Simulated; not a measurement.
The numbers below are computed, except where a source is named.
Task: Species: U II. Configuration: [Rn] 5f(up 1.5, down 1.5) 6d(up 0.5, down 0.5) 7s(up 0.75, down 0.25) (fractional occupations, a model configuration). Code: a radial shooting solver on a logarithmic mesh with Libxc functionals. Model: scalar-relativistic Kohn-Sham, r2SCAN, spin-polarised, spherical densities, finite nucleus; meta-GGA in the generalised Kohn-Sham scheme; Fermi nuclear charge, rms radius 5.8571 fm. Some entries of the table are withheld. Estimate them.

orbital,occ.,eigenvalue (Ry),<r> (bohr),<1/r> (bohr^-1)
1s up,1,-8530.038,0.01366,122.6
1s down,1,-8530.038,0.01366,122.6
2s up,1,-1598.053,0.05732,28.91
2s down,1,-1598.053,0.05732,28.91
2p up,3,-1328.427,0.05340,24.15
2p down,3,-1328.427,0.05340,24.15
3s up,1,-404.9318,0.1478,10.67
3s down,1,-404.9317,0.1478,10.67
3p up,3,-329.7980,0.1520,9.328
3p down,3,-329.7979,0.1520,9.328
3d up,5,-264.2513,0.1384,8.645
3d down,5,-264.2512,0.1384,8.645
4s up,1,-104.1647,0.3202,4.649
4s down,1,-104.1643,0.3202,4.649
4p up,3,-79.52891,0.3445,4.097
4p down,3,-79.52843,0.3445,4.097
4d up,5,-54.53872,0.3578,3.698
4d down,5,-54.53820,0.3578,3.698
4f up,7,-28.09409,0.3547,3.351
4f down,7,-28.09362,0.3547,3.351
5s up,1,-23.56435,0.6691,2.085
5s down,1,-23.56386,0.6691,2.085
5p up,3,-15.97231,0.7521,1.803
5p down,3,-15.97176,0.7520,1.803
5d up,5,-7.86450,0.8837,1.497
5d down,5,-7.86319,0.8836,1.497
6s up,1,-4.04363,1.480,0.8900
6s down,1,-4.04280,1.481,0.8895
6p up,3,-2.21268,1.818,(1)
6p down,3,-2.21106,1.812,(2)
7s up,0.75,-0.69185,(3),(4)
5f up,1.5,-0.67059,1.481,0.9142
5f down,1.5,-0.66630,1.474,0.9168
7s down,0.25,-0.64145,(5),(6)
6d up,0.5,-0.57731,2.965,0.4316
6d down,0.5,-0.55508,2.941,0.4367

Result: 
(1) 6p up <1/r> (bohr^-1): 0.7099
(2) 6p down <1/r> (bohr^-1): 0.7114
(3) 7s up <r> (bohr): 3.803
(4) 7s up <1/r> (bohr^-1): 0.3288
(5) 7s down <r> (bohr): 3.829
(6) 7s down <1/r> (bohr^-1): 0.3280

Run time: the run behind this took 0.34 s (wall time) on one thread (processor not recorded).
